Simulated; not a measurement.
The numbers below are computed, except where a source is named.
Question: The actinium ion Ac5+ is in [Hg] 6p(1/2: 2, 3/2: 2). Code: a radial shooting solver on a logarithmic mesh with Libxc functionals. Model: Dirac Kohn-Sham, PBE, spin-unpolarised, spherical densities, finite nucleus; Fermi nuclear charge, rms radius of each element as measured or else 0.836 A^(1/3) + 0.57 fm. Sub-shells are occupied by j as written (lower j first in brackets). One electron is removed from 6p3/2, 6p1/2, 5d5/2, 6s1/2 in turn, with full relaxation. Which removal costs least, and what does each cost?

Answer: 6p3/2 67.545 eV; 6p1/2 76.104 eV; 6s1/2 92.925 eV; 5d5/2 135.15 eV. The 6p3/2 electron leaves first.

Run times: 5 timed runs behind this needed 0.18 s of wall time each, on one thread (processor not recorded).
